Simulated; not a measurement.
Input (BHLYP/def2-TZVPD):

Input:
```yaml
crystal:
  periodic: [false, false, false]
  atoms:
    - {symbol: Hg, position_ang: [-0.00000000, -0.00000000, -0.02218255]}
    - {symbol: H, position_ang: [0.00000000, 0.00000000, 1.77460415]}
basis:
  gaussian:
    orbitals: def2-TZVPD
hamiltonian:
  xc: {name: BHLYP}
total_charge: -1
```

Output:

```
Functional definition: BHLYP
integrals: 0.01 GiB planned
547 factors; their error is unknown
mean field: 0.13 GiB planned
mean field evaluation 1: about -4187.8147 eV, gradient 2.2e1 eV
mean field evaluation 2: about -4187.9772 eV, gradient 2.2e1 eV
mean field evaluation 4: about -4188.7435 eV, gradient 1.9e-1 eV
mean field evaluation 8: about -4188.8079 eV, gradient 3.0e-3 eV
mean field -4188.80787579 eV, -153.9358501593 hartree, gradient 9.7e-6 eV, S^2 0.000000; 0 other end points of the search recorded, 0 dependent functions left out
reference -4188.80798755 eV, -153.9358542666 hartree; 11, 11 occupied and 44, 44 virtual orbitals, 547 factors
Total energy: -4188.80798755 eV, -153.9358542666 hartree
```

This state (charge -1, singlet) is run at the relaxed geometry of the species with charge 0 and multiplicity 2.
